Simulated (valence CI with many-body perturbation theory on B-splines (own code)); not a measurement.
**Which ion has this spectrum?**

A relativistic CI+MBPT calculation for an atom or ion with 71 electrons gives these levels (cm⁻¹):

```tsv
J	Parity	E	g
3/2	even	0	0.76
5/2	even	342763	1.06
3/2	even	356569	1.16
9/2	even	371729	1.03
1/2	even	371838	1.78
7/2	even	372584	1.03
5/2	even	436267	1.21
7/2	even	709313	1.14
9/2	even	724577	1.13
3/2	even	734468	1.10
1/2	even	742604	1.55
5/2	even	743152	1.34
11/2	even	750096	1.09
7/2	even	770974	1.08
```

The energies are calculated, and their last digits are not significant.

**Question.** Which is it?
A. Ts46+
B. Rg40+
C. Fl43+
D. Lv45+

**Answer.** C. Fl43+, ground level (5d3/2^3) J=3/2.

Time and hardware: the run behind this took 64 s of wall time on one thread of Arm Neoverse V2. The host was shared with other jobs.
